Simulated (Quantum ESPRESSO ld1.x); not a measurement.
Results of a calculation; reference values are marked as such.
Species: Po XLIX. Configuration: [Kr]. Code: ld1.x of Quantum ESPRESSO 7.5. Model: scalar-relativistic Kohn-Sham, LDA (Slater exchange, VWN5 correlation), spin-polarised, spherical densities, point nucleus.

Unscreened Slater integrals over Kohn-Sham orbitals (eV). They are taken over the spin-up orbitals.

| integral | value |
|---|---|
| F0(4p,4p) | 70.433 |
| F2(4p,4p) | 36.544 |
| F0(4p,4s) | 71.608 |
| G1(4p,4s) | 48.134 |
| F0(4p,3d) | 89.147 |
| F2(4p,3d) | 25.981 |
| G1(4p,3d) | 8.3991 |
| G3(4p,3d) | 8.5363 |
| F0(4p,3p) | 87.621 |
| F2(4p,3p) | 27.753 |
| G0(4p,3p) | 7.5658 |
| G2(4p,3p) | 9.0763 |
| F0(4s,4s) | 72.906 |
| F0(4s,3d) | 91.268 |
| G2(4s,3d) | 8.8153 |
| F0(4s,3p) | 89.675 |
| G1(4s,3p) | 9.1811 |
| F0(3d,3d) | 162.25 |
| F2(3d,3d) | 83.119 |
| F4(3d,3d) | 53.583 |
| F0(3d,3p) | 151.64 |
| F2(3d,3p) | 72.915 |
| G1(3d,3p) | 79.350 |
| G3(3d,3p) | 52.577 |
| F0(3p,3p) | 145.51 |
| F2(3p,3p) | 72.718 |

The run behind this took 0.73 s of wall time on one thread of Intel Xeon at 2.6 GHz. The host was shared, so the time is rough.
